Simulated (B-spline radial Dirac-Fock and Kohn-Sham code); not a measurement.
X-ray scattering factor of Rn⁶⁶⁺

System: radon as Rn⁶⁶⁺, configuration [Ar] 3d2.

Model: Dirac-Fock orbitals of the configuration average with a finite nucleus. Program: a radial B-spline solver. f₀ is the Fourier transform of the spherical electron density, S the Waller-Hartree incoherent function, and s = sin θ/λ.

| s (Å⁻¹) | f₀ | S |
| --- | --- | --- |
| 0 | 20.000 | 0.000 |
| 0.07 | 19.989 | 0.011 |
| 0.08 | 19.986 | 0.014 |
| 0.1 | 19.978 | 0.023 |
| 0.13 | 19.963 | 0.038 |
| 0.16 | 19.944 | 0.058 |
| 0.2 | 19.912 | 0.090 |
| 0.25 | 19.864 | 0.140 |
| 0.31 | 19.791 | 0.214 |
| 0.38 | 19.687 | 0.320 |
| 0.48 | 19.504 | 0.506 |
| 0.59 | 19.257 | 0.753 |
| 0.74 | 18.851 | 1.157 |
| 0.92 | 18.266 | 1.726 |
| 1.15 | 17.391 | 2.556 |
| 1.43 | 16.186 | 3.658 |
| 1.78 | 14.568 | 5.074 |
| 2.22 | 12.548 | 6.771 |
| 2.77 | 10.311 | 8.625 |
| 3.45 | 8.225 | 10.462 |
| 4.3 | 6.604 | 12.172 |
| 5.35 | 5.487 | 13.693 |
| 6.67 | 4.512 | 15.113 |

f₀ starts at the number of electrons, 20, and has fallen to half at s ≈ 2.87 Å⁻¹. The sum of ⟨r²⟩ over the electrons is 0.2978 bohr².

Values without a named source are computed, but for edge energies of neutral atoms, which are taken from tables.
